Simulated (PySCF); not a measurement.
Level of theory: ωB97X-D3(BJ)/def2-TZVP // PBE0-D3(BJ)/def2-SVP (PySCF 2.14.0). Gas-phase values, no solvent. One relaxed conformer stands for a flexible species; it need not be the lowest. Excitations are Tamm–Dancoff values on a coarser integration grid. The basis has no diffuse functions, so Rydberg states are missing or too high.

Reference species (SMILES): `Bc1ccccc2cccc1-2` (neutral, multiplicity 1).

```yaml
S1 oscillator strength: 0.019
HOMO: -7.76 eV
S1 excitation (TDA): 2.12 eV
HOMO–LUMO gap: 6.70 eV
```

Changed species: `c12-c(ccc(cc2)B)ccc1`.

Predict the effect on the S1 oscillator strength, HOMO, S1 excitation (TDA) and HOMO–LUMO gap.

the S1 oscillator strength is nearly the same; the HOMO falls by 0.05 eV, to -7.81 eV; the S1 excitation (TDA) increases by 0.09 eV, to 2.21 eV; the HOMO–LUMO gap decreases by 0.06 eV, to 6.64 eV.
